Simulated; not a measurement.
Reaction (formal exchange of groups at a Ga–S bond): `C[S][Ga]([OH])[F]` + `OCC[SiH3]` → `[OH][Ga]([F])[CH2][SiH3]` + `CSCO`

Calculated with an electronic-structure code (gas phase, PBE0-D4/def2-TZVP geometries, no zero-point term in ΔE). CCSD(T)/CBS is the MP2 limit (def2-TZVPP, def2-QZVPP) plus CCSD(T) − MP2 in def2-TZVPP, frozen cores. Functionals use def2-TZVPP. B3LYP here is the variant with VWN-RPA as its local correlation; programs differ in this. For Ga outer-core shells are correlated without core-valence functions, which leaves a few kJ/mol of doubt a bond. Scalar relativity is left out up to krypton. One conformer a species, not always the lowest.

`C[S][Ga]([OH])[F]`:

Cartesian coordinates in Å:
```
C -0.448 -0.208 1.612
S -1.549 0.370 0.278
Ga -0.161 0.328 -1.381
O 1.530 -0.176 -1.188
F -0.648 0.793 -2.998
H -0.080 -1.213 1.415
H -1.058 -0.222 2.515
H 0.389 0.471 1.758
H 2.025 -0.143 -2.011
```

`OCC[SiH3]`:

Cartesian coordinates in Å:
```
O -1.241 -1.968 0.200
C -0.966 -0.591 0.026
C 0.531 -0.393 0.081
Si 1.076 1.390 -0.128
H -2.192 -2.097 0.165
H -1.452 0.003 0.814
H -1.355 -0.238 -0.939
H 1.005 -0.998 -0.700
H 0.911 -0.764 1.039
H 0.504 2.246 0.948
H 2.558 1.478 -0.066
H 0.622 1.931 -1.439
```

`[OH][Ga]([F])[CH2][SiH3]`:

Z-matrix (Å, degrees):
```
C
Si 1 1.872
Ga 1 1.945 2 113.8
H 1 1.093 2 110.3 3 -120.8
H 1 1.094 2 108.9 3 120.6
H 2 1.488 1 109.5 3 -60.8
H 2 1.487 1 111.4 3 179.1
H 2 1.487 1 110.3 3 58.2
F 3 1.751 1 119.7 2 -111.4
O 3 1.775 1 129.5 2 68.2
H 10 0.959 3 114.4 1 -1.6
```

`CSCO`:

```xyz
10

C    -0.321    1.158    0.964
S    -0.558   -0.624    0.921
C     0.494   -1.032   -0.485
O     0.056   -0.514   -1.709
H    -1.016    1.560    1.701
H     0.698    1.410    1.262
H    -0.542    1.595   -0.010
H     0.548   -2.127   -0.486
H     1.497   -0.634   -0.322
H    -0.857   -0.792   -1.836
```

| level | ΔE (kJ/mol) | difference from CCSD(T)/CBS |
| --- | --- | --- |
| PBE0-D4 | 63.5 | 2.0 |
| B3LYP-D4 | 64.6 | 3.1 |
| ωB97X-V | 64.2 | 2.7 |
| ωB97M-V | 62.7 | 1.2 |
| B2PLYP | 64.7 | 3.2 |
| PBE | 59.6 | -1.9 |
| r2SCAN | 63.3 | 1.8 |
| PBE0 | 63.9 | 2.4 |
| B3LYP | 65.3 | 3.8 |
| HF/def2-TZVPP | 78.9 | 17.4 |
| SCS-MP2/def2-TZVPP | 64.5 | 3.0 |
| CCSD(T)/def2-TZVPP | 63.8 | 2.3 |
| HF/def2-QZVPP | 78.1 | 16.6 |
| MP2/def2-QZVPP | 60.5 | -1.0 |
| MP2/CBS(def2) | 59.8 | -1.7 |
| CCSD/CBS(def2) | 63.9 | 2.4 |
| CCSD(T)/CBS | 61.5 | 0 |

Largest T1 diagnostic among the species: 0.014.

From PBE to PBE0 (25 % exact exchange), in def2-TZVPP and without D4, ΔE moves by +4.3 kJ/mol. In def2-TZVPP, CCSD(T) changes the Hartree–Fock value by −15.1 kJ/mol (the triples alone add −2.4 kJ/mol) and MP2 changes it by −16.8 kJ/mol.

CCSD(T)/CBS has its own doubt, a few kJ/mol and more with outer-core shells, so smaller differences from it don't rank the levels.

Wall-clock times of runs on species here (9 to 12 atoms): PBE0-D4/def2-TZVPP single point (4 runs), 1.8 to 3.9 s each; wB97X-V/def2-TZVPP single point (4 runs), 4 to 10 s each; B97M-V/def2-TZVPP single point (3 runs), 3.5 to 8 s each; MP2/def2-QZVPP single point (4 runs), 13 to 28 s each; PBE0-D4/def2-TZVP relaxation (4 runs), 12 to 94 s each; PBE0-D4/def2-TZVP vibrational analysis (3 runs), 88 s to 2 min each. They ran on 2 to 4 threads of various AMD EPYC, Arm Neoverse and Intel Xeon processors. The hosts were shared, and the program was a development build.
